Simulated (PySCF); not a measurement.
## [Gd(NCS)2]+ at several levels of theory

Computed with PySCF 2.14.0 (density fitting, no spin-orbit coupling) at the geometry relaxed with PBE0:

```xyz
7
[Gd(NCS)2]+ (singlet in the valence; each metal's 4f electrons, 7 of them, lie in its core potential, out of spins and levels)
Gd    0.0000    0.0000   -1.2164
N     1.7195    0.0000   -0.0146
C     2.6280    0.0000    0.8010
S     3.7944    0.0000    1.8286
N    -1.7195    0.0000   -0.0146
C    -2.6280    0.0000    0.8010
S    -3.7944    0.0000    1.8286
```

```tsv
level	basis	state	HOMO (eV)	gap (eV)	charge on Gd1 (e)	population of f-type functions on Gd1 (polarisation alone where 4f lies in the core)	dipole about the centre of mass (D)	largest force component (eV/Å)
PBE0	Gd lcecp-1-SVP with ECP53, N def2-SVP, C def2-SVP, S def2-SVP	singlet	-10.99	3.87	1.45	0.06	6.90	0.01
BP86	the same	singlet	-10.06	2.43	1.29	0.05	6.08	0.74
PBE0	Gd lcecp-1-TZVP with ECP53, N def2-TZVP, C def2-TZVP, S def2-TZVP	singlet	-10.96	3.86	1.74	0.05	6.90	0.42
```

In the lcecp rows the 4f levels are missing from HOMO and gap, and the state counts the valence alone.

Charges are Mulliken's, which hang on the basis. The relaxation used the grid (50, 194), these runs (75, 302) or, all-electron (x2c bases, spin-free X2C Hamiltonian), (99, 590).

Problem. What does BLYP with Gd lcecp-1-SVP with ECP53, N def2-SVP, C def2-SVP, S def2-SVP give here?

Solution. state singlet, HOMO (eV) -9.71, gap (eV) 1.96, charge on Gd1 (e) 1.25, population of f-type functions on Gd1 (polarisation alone where 4f lies in the core) 0.05, dipole about the centre of mass (D) 5.89, largest force component (eV/Å) 0.73. Time: 7.7 s on 2 threads of Intel(R) Xeon(R) 6975P-C (Granite Rapids) (shared host), from an already converged density.

In the first row's basis the gap widens with exact exchange: 2.0 to 2.4 eV for BLYP, BP86 (none); 3.9 eV for PBE0 (a fixed share).

An lcecp potential fixes the number of 4f electrons, so in runs with it no electron can move into or out of that shell.
